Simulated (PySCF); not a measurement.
# ZnAt at r²SCAN

Computed with r²SCAN; Zn def2-SVP, At def2-SVP with ECP60; scalar-relativistic core potentials (PySCF 2.14).

| Quantity | Value |
| --- | --- |
| state | ²Σ⁺ (doublet), unpaired electrons σ ↑ |
| bond length | 2.593 Å |
| harmonic wavenumber | 196 cm⁻¹ |
| force constant | 1.11 mdyn/Å |
| rotational constant Be | 0.05117 cm⁻¹ |
| anharmonicity ωexe | 0.635 cm⁻¹ |
| vibration–rotation constant αe | 0.000206 cm⁻¹ |
| well depth De to Zn + At | 1.57 eV |
| dissociation energy D0 | 1.56 eV |
| bond order (Mayer) | 0.97 |
| dipole moment (positive dipole means Zn(−)At(+)) | -2.68 D |

Spin–orbit coupling is left out, which matters for elements this heavy, above all for dissociation energies. The state is the lowest determinant that a PBE0 search found; another state may lie lower at other levels.
